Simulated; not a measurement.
Species: Si38H44 rod of 8 cages, charge 0, multiplicity 1, gas phase. Level: PBE-D3(BJ)/def2-SVP.  1 Ha = 27.2114 eV.

```
state (all at the geometry of the parent)  total energy (Ha)
-----------------------------------------  -----------------
parent, N electrons                             -11018.88393
N − 1 electrons                                 -11018.63602
N + 1 electrons                                 -11018.93953
```

The Kohn–Sham HOMO–LUMO gap of the parent is 2.96 eV, and the atom farthest from the centroid lies 10.3 Å from it.

Problem. Work out the vertical ionisation energy, the vertical electron affinity and the fundamental gap. Read what the fundamental gap exceeds the Kohn–Sham gap by as a charging energy e²/C, and give C and the radius of a conducting sphere of that capacitance.

Solution. IE = E(N − 1) − E(N) = 0.24791 Ha = 6.75 eV. EA = E(N) − E(N + 1) = 0.05560 Ha = 1.51 eV. Both are measured against an electron at rest far away. Fundamental gap IE − EA = 5.24 eV. The basis has no diffuse functions, which puts the anion too high, so the affinity is too small and the gap too large. Charging energy U = 5.24 − 2.96 = 2.28 eV. C = e²/U = 0.1602 aF·eV / 2.28 eV = 0.070 aF. A sphere has C = 4πε₀R, so R = 14.40 eV·Å / U = 6.3 Å, against 10.3 Å to the farthest nucleus. The reading is a model: it holds as far as a semilocal functional adds the electron as a classical charge, and a dielectric around the species lowers U.
